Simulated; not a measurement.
Program: an electronic-structure code. Geometries: PBE0-D4/def2-TZVP. ΔE: electronic, gas phase. CCSD(T)/CBS is the MP2 limit (def2-TZVPP, def2-QZVPP) plus CCSD(T) − MP2 in def2-TZVPP, frozen cores. One conformer a species, not always the lowest.

`C[SiH](S)O[SiH3]` + `N=C1C[SiH2]1` → `[SiH3]/N=C1\C[SiH2]1` + `C[SiH](O)S`  (ligand exchange at the Si–O bond)

| species | HF/CBS(def2) energy (Eh) |
| --- | --- |
| `C[SiH](S)O[SiH3]` | -1093.05758 |
| `N=C1C[SiH2]1` | -422.01686 |
| `[SiH3]/N=C1\C[SiH2]1` | -712.15077 |
| `C[SiH](O)S` | -802.89224 |

Work out ΔE.

ΔE = (-712.15077) + (-802.89224) − (-1093.05758) − (-422.01686) = 0.03143 Eh = +82.5 kJ/mol. CCSD(T)/CBS gives +69.3 kJ/mol.

Largest T1 diagnostic among the species: 0.014.

In def2-TZVPP, CCSD(T) changes the Hartree–Fock value by −11.7 kJ/mol (the triples alone add −3.0 kJ/mol) and MP2 changes it by −14.5 kJ/mol. From PBE to PBE0 (25 % exact exchange), in def2-TZVPP and without D4, ΔE moves by +5.7 kJ/mol.

Wall times of runs on species here: PBE0-D4/def2-TZVP vibrational analysis (2 runs), 2.1 to 2.5 min each. They ran on 2 threads of Arm Neoverse V1 or Arm Neoverse V2. Shared hosts; development build.
